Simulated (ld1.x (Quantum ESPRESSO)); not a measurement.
## nitrogen (N) PAW: all-electron and pseudo phase curves

- Element: nitrogen
- Generator: ld1.x (Quantum ESPRESSO) 7.5
- Type: PAW
- Functional: PBEsol
- Relativity: scalar-relativistic
- Frozen core: [He]
- Valence charge: 5
- Reference configuration: 2s2 2p3
- Partial waves: 2s (bound): rcut 0.75, rcutus 1.00 bohr; 2s channel at -0.2 Ry: rcut 0.75, rcutus 1.00 bohr; 2p (bound): rcut 2.00, rcutus 2.45 bohr; 2p channel at -0.05 Ry: rcut 2.00, rcutus 2.45 bohr; 3d channel at -0.1 Ry: rcut 2.25, rcutus 3.84 bohr; 3d channel at 0.6 Ry: rcut 2.25, rcutus 3.84 bohr
- Local potential: all-electron potential smoothed inside 1.75 bohr (lloc = -2)
- Core correction: a·sin(br)/r model core inside 0.75 bohr
- Augmentation charge: PSQ, inside the norm-conserving radii

The phase is arctan(r·u′/u) with u = r·R(r), unwrapped; energies in Ry, scanned from -3 to 5 Ry. A pole is an energy at which the radial function vanishes at the test radius. The pseudo phase is shifted by a multiple of π to meet the all-electron one at the reference energy, and phase errors are pseudo minus all-electron; the curves can meet again beyond the range given. Levels narrower than the energy grid can be missing from the lists of poles.

| channel | radius (bohr) | reference energy (Ry) | poles, all-electron | poles, pseudo | unbroken range about the reference energy with phases within 0.05 rad | phase error 1 Ry above the reference energy (rad) |
| --- | --- | --- | --- | --- | --- | --- |
| s | 4.15 | -1.36 | -1.34, 1.02, 4.09 | -1.34, 1.02, 4.10 | the whole range | +0.000 |
| p | 4.15 | -0.52 | -0.49, 1.33, 4.21 | -0.49, 1.33, 4.36 | below 2.4 | +0.001 |
| d | 4.15 | -0.10 | 1.31, 3.67 | -0.46, 1.57 | -0.3 to 1.2 | +0.025 |

The ghost test of this file was not conclusive. Its overlap operator is not positive definite in a basis up to 400 Ry (lowest eigenvalue s -0.83, d -0.61), so the file is unfit for use: the generalised eigenproblem breaks down once the basis is large enough, and its test numbers describe a broken file.

Phases in the s channel:

```
E (Ry)  all-electron  pseudo
 -3.00         1.428   1.428
 -2.52         1.413   1.413
 -2.04         1.393   1.393
 -1.56         1.357   1.357
 -1.08        -1.804  -1.804
 -0.60        -1.900  -1.900
 -0.12        -2.231  -2.231
  0.36        -4.174  -4.174
  0.84        -4.651  -4.651
  1.32        -4.794  -4.794
  1.80        -4.952  -4.952
  2.28        -5.715  -5.712
  2.76        -7.516  -7.515
  3.24        -7.735  -7.735
  3.72        -7.814  -7.813
  4.20        -7.864  -7.863
  4.68        -7.910  -7.908
```

Cost: the run behind this took 1.1 s on one thread (processor not recorded).
